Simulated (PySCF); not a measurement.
Geometry (Å), atoms numbered from 1 in this order:
```xyz
17

B    -1.0013   -1.2549   -0.1185
B    -1.2072    0.1839    0.8433
B     0.8868    0.5640   -1.0357
B     0.0074    1.3953    0.2965
B     0.4337   -0.2966    0.4307
B     0.2163   -1.0357   -1.2083
H    -1.4672   -2.2496    0.3610
H    -1.7931    0.2896    1.8814
H     1.9317    0.9674   -1.4578
H     0.4230    2.3138    0.9394
C     1.4597   -0.7942    1.4744
N     2.2292   -1.1741    2.2533
H     0.9221   -1.8210   -1.7753
H    -1.9362   -0.2939   -0.1741
H    -1.3002    1.4450    0.2875
H     0.1022    1.6972   -0.9734
H     0.0647    0.0631   -1.9638
```

Geometry: PBE0-D3(BJ)/def2-SVP; GIAO absolute shieldings from PySCF 2.14, gas phase, non-relativistic, averaged over equivalent atoms.

At B3LYP/pcSseg-1 (181 basis functions, 24 s wall time on 1 thread of an Intel Xeon Platinum 8488C, shared host):
```json
{"atoms": "B1/B6", "σ (ppm)": "77.9"}
{"atoms": "B2/B3", "σ (ppm)": "82.7"}
{"atoms": "B4", "σ (ppm)": "109.5"}
{"atoms": "B5", "σ (ppm)": "154.3"}
{"atoms": "H8/H9", "σ (ppm)": "26.30"}
{"atoms": "H7/H13", "σ (ppm)": "26.34"}
{"atoms": "H10", "σ (ppm)": "27.96"}
{"atoms": "H15/H16", "σ (ppm)": "31.14"}
{"atoms": "H14/H17", "σ (ppm)": "33.73"}
{"atoms": "C11", "σ (ppm)": "56.4"}
{"atoms": "N12", "σ (ppm)": "-79.3"}
```

What do these become at PBE0/pcSseg-1?

## Answers


```csv
atoms,σ at PBE0/pcSseg-1,change
B1/B6,81.4,+3.5
B2/B3,86.9,+4.2
B4,113.0,+3.5
B5,157.5,+3.2
H8/H9,26.02,-0.28
H7/H13,25.99,-0.35
H10,27.68,-0.28
H15/H16,30.95,-0.19
H14/H17,33.58,-0.15
C11,59.4,+3.0
N12,-76.5,+2.8
```

The largest change is at B2/B3 (boron bonded to 3 B, 3 H). Cost: 181 basis functions, 38 s wall time on 1 thread of an Intel Xeon Platinum 8488C, shared host.

A carbon bonded to boron is broadened by the quadrupolar boron nucleus and is often missing from a measured spectrum.
